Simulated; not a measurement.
C2H6F2OSi (`C[SiH](F)OCF`) at its PBE0-D4/def2-TZVP geometry, where that method's forces vanish. Total charge 0; spin multiplicity 1.

| atom | x (Å) | y (Å) | z (Å) |
| --- | --- | --- | --- |
| C1 | 1.103 | -1.067 | 0.876 |
| Si2 | 0.695 | 0.671 | 0.419 |
| F3 | 1.519 | 1.058 | -0.897 |
| O4 | -0.902 | 0.899 | 0.093 |
| C5 | -1.596 | 0.444 | -1.000 |
| F6 | -1.632 | -0.934 | -1.010 |
| H7 | 2.167 | -1.166 | 1.105 |
| H8 | 0.856 | -1.748 | 0.058 |
| H9 | 0.532 | -1.372 | 1.756 |
| H10 | 1.011 | 1.660 | 1.470 |
| H11 | -2.627 | 0.799 | -0.931 |
| H12 | -1.126 | 0.757 | -1.938 |

(1) For each bond, give half the difference of the two atoms' forces along it (eV/Å; positive pushes the atoms apart) under PBE-D4, r2SCAN-D4, B3LYP-D4, ωB97M-V in def2-TZVPP. (Best estimate.)

## Answers

(1) Computed: 
| bond | length (Å) | PBE-D4 | r2SCAN-D4 | B3LYP-D4 | ωB97M-V |
| --- | --- | --- | --- | --- | --- |
| C1–Si2 | 1.843 | -0.12 | -0.03 | 0.07 | -0.01 |
| C1–H7 | 1.093 | 0.10 | 0.00 | -0.04 | -0.04 |
| C1–H8 | 1.092 | 0.11 | 0.00 | -0.05 | -0.04 |
| C1–H9 | 1.093 | 0.10 | -0.01 | -0.05 | -0.04 |
| Si2–F3 | 1.601 | 0.48 | 0.04 | 0.19 | 0.17 |
| Si2–O4 | 1.647 | 0.19 | -0.04 | 0.01 | 0.01 |
| Si2–H10 | 1.477 | -0.01 | -0.03 | -0.19 | -0.21 |
| O4–C5 | 1.372 | 0.22 | 0.21 | 0.21 | 0.21 |
| C5–F6 | 1.379 | 0.55 | 0.34 | 0.40 | 0.23 |
| C5–H11 | 1.092 | 0.04 | -0.10 | -0.20 | -0.18 |
| C5–H12 | 1.095 | 0.03 | -0.10 | -0.16 | -0.17 |

B3LYP here is the variant with VWN-RPA as its local correlation; programs differ in this.

Wall-clock times of runs on this molecule (12 atoms): PBE-D4/def2-TZVPP single point, 2.5 s; PBE0-D4/def2-TZVPP single point, 2.8 s; r2SCAN-D4/def2-TZVPP single point, 4.6 s; B97M-V/def2-TZVPP single point, 9.5 s; PBE0-D4/def2-TZVP relaxation, 44 s; PBE0-D4/def2-TZVP vibrational analysis, 2.9 min. They ran on 4 threads of Arm Neoverse V2. The hosts were shared, and the program was a development build.
